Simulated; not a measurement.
Computed with an electronic-structure code on PBE0-D4/def2-TZVP structures; ΔE is electronic, products minus reactants. CBS: MP2 limit from def2 TZ/QZ plus the TZ coupled-cluster correction, frozen cores. DFT in def2-TZVPP. B3LYP here is the variant with VWN-RPA as its local correlation; programs differ in this. HSE06 is defined as in plane-wave codes. One conformer a species, not always the lowest.

Consider the redistribution: `B[Si](F)(F)F` + `CN[SiH2][SiH3]` → `CN[Si](F)(F)F` + `B[SiH2][SiH3]`.

| level | ΔE (kcal/mol) | difference from CCSD(T)/CBS |
| --- | --- | --- |
| LDA (SPW92) | -14.0 | -1.9 |
| PBE-D4 | -12.1 | 0.0 |
| revPBE-D4 | -11.7 | 0.4 |
| r2SCAN-D4 | -13.7 | -1.6 |
| PBE0-D4 | -12.7 | -0.6 |
| B3LYP-D4 | -11.4 | 0.7 |
| r2SCANh-D4 | -13.8 | -1.7 |
| r2SCAN0-D4 | -13.9 | -1.8 |
| HSE06-D4 | -12.8 | -0.7 |
| BHLYP-D4 | -11.9 | 0.2 |
| CAM-B3LYP-D4 | -11.3 | 0.8 |
| ωB97X-V | -11.2 | 0.9 |
| ωB97M-V | -12.1 | 0.0 |
| B2PLYP | -11.5 | 0.6 |
| PBE-QIDH | -12.8 | -0.7 |
| PBE | -12.1 | 0.0 |
| revPBE | -11.6 | 0.5 |
| BLYP | -10.6 | 1.5 |
| r2SCAN | -13.7 | -1.6 |
| PBE0 | -12.8 | -0.7 |
| B3LYP | -11.4 | 0.7 |
| r2SCANh | -13.8 | -1.7 |
| r2SCAN0 | -13.9 | -1.8 |
| HSE06 | -12.8 | -0.7 |
| BHLYP | -11.8 | 0.3 |
| LC-ωPBE | -11.8 | 0.3 |
| RPA@PBE/def2-TZVPP | -11.3 | 0.8 |
| HF/def2-SVP | -12.1 | 0.0 |
| MP2/def2-SVP | -13.0 | -0.9 |
| CCSD/def2-SVP | -13.0 | -0.9 |
| CCSD(T)/def2-SVP | -13.0 | -0.9 |
| HF/def2-TZVPP | -11.4 | 0.7 |
| MP2/def2-TZVPP | -11.9 | 0.2 |
| SCS-MP2/def2-TZVPP | -11.1 | 1.0 |
| CCSD/def2-TZVPP | -12.2 | -0.1 |
| HF/def2-QZVPP | -11.4 | 0.7 |
| MP2/def2-QZVPP | -11.7 | 0.4 |
| SCS-MP2/def2-QZVPP | -10.9 | 1.2 |
| HF/CBS(def2) | -11.3 | 0.8 |
| MP2/CBS(def2) | -11.6 | 0.5 |
| CCSD(T)/CBS | -12.1 | 0 |

Largest T1 diagnostic among the species: 0.014.

From BLYP to BHLYP (50 % exact exchange), in def2-TZVPP and without D4, ΔE moves by −1.2 kcal/mol. At CCSD(T), def2-SVP lies −0.9 kcal/mol from the extrapolated value and def2-TZVPP −0.2 kcal/mol.

CCSD(T)/CBS has its own doubt, a few kJ/mol and more with outer-core shells, so smaller differences from it don't rank the levels.

Wall times of runs on species here (7 to 13 atoms): revPBE-D4/def2-TZVPP single point (4 runs), 1.1 to 2.4 s each on 2 to 4 threads; PBE0-D4/def2-TZVPP single point (4 runs), 1.8 to 3.6 s each on 2 to 4 threads; LC-wPBE/def2-TZVPP single point, 3.3 s on 2 threads; r2SCAN0-D4/def2-TZVPP single point (4 runs), 2.6 to 6.5 s each on 2 to 4 threads; wB97M-V/def2-TZVPP single point (4 runs), 6 to 15 s each on 2 to 4 threads; PBE0-D4/def2-TZVP vibrational analysis (4 runs), 76 s to 3 min each on 2 to 4 threads. The processor was Arm Neoverse V1 (where recorded). Some hosts were shared with other jobs. The program was a development build.
